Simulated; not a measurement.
Two structures of CH₃BF₂O, singlet, reached by relaxing down either side of one saddle point (PBE0-D4/def2-TZVP). Energies are electronic, without zero-point energy. Program: an electronic-structure code. Basis: def2-TZVPP and def2-QZVPP. Cores are frozen in the correlated methods. Extrapolation: Hartree–Fock as exp(−7.88 √X), correlation as X^−2.97. First:

B1  (-0.760, -0.494, 0.972)
O2  (-0.006, -0.727, -0.108)
C3  (0.636, 0.309, -0.831)
H4  (0.428, 1.291, -0.404)
F5  (-0.971, 0.724, 1.458)
F6  (-1.326, -1.512, 1.593)
H7  (1.712, 0.128, -0.817)
H8  (0.286, 0.280, -1.864)
(Å)

Second:

| atom | x (Å) | y (Å) | z (Å) |
| --- | --- | --- | --- |
| B1 | -0.9428 | 0.2259 | 0.7772 |
| O2 | -0.1885 | -0.3102 | -0.7996 |
| C3 | 1.0100 | -0.2427 | -0.9439 |
| H4 | -1.6071 | 1.1353 | 0.3646 |
| F5 | 0.1667 | 0.5359 | 1.4965 |
| F6 | -1.5514 | -0.9154 | 1.1377 |
| H7 | 1.6549 | 0.1303 | -0.1379 |
| H8 | 1.4580 | -0.5593 | -1.8946 |

(1) Which bonds change from the first to the second?

(2) Give the saddle point's structure and its height above each. (Judge from chemistry; the value comes from the calculation.)

The T1 diagnostic stays at or below 0.016.

Results:

(1) CH₃BF₂O ([CH3][O][B]([F])[F]) → BHF₂ ([F][BH][F]) + CH₂O ([CH2][O]) (still joined by a long B–O bond); bonds formed: B1–H4; bonds broken: C3–H4; bonds weakened to dative contacts: B1–O2.

(2) Computed: 75.65 kcal/mol above the first and 26.44 kcal/mol above the second (CCSD(T) at an estimated basis limit (MP2 extrapolated from triple and quadruple zeta, plus CCSD(T) − MP2 in triple zeta)).
```
8
angstrom
B -0.6583 0.0123 0.7024
O 0.7282 -1.0009 0.0920
C 0.7689 -0.0920 -0.7522
H -0.6173 0.9269 -0.1518
F -0.2478 0.3878 1.9142
F -1.7069 -0.8008 0.5713
H 1.4550 0.7633 -0.6427
H 0.2780 -0.1968 -1.7332
```

Labels in which every atom is bracketed show which atoms are joined, not bond orders.

For scale, one of the runs: CCSD(T)/def2-TZVPP, 197 basis functions (an equivalent command: `dft run in.yaml --threads 4`). The run took 61 s on 4 CPU threads (shared host), with 2.6 GiB of host memory at its peak.
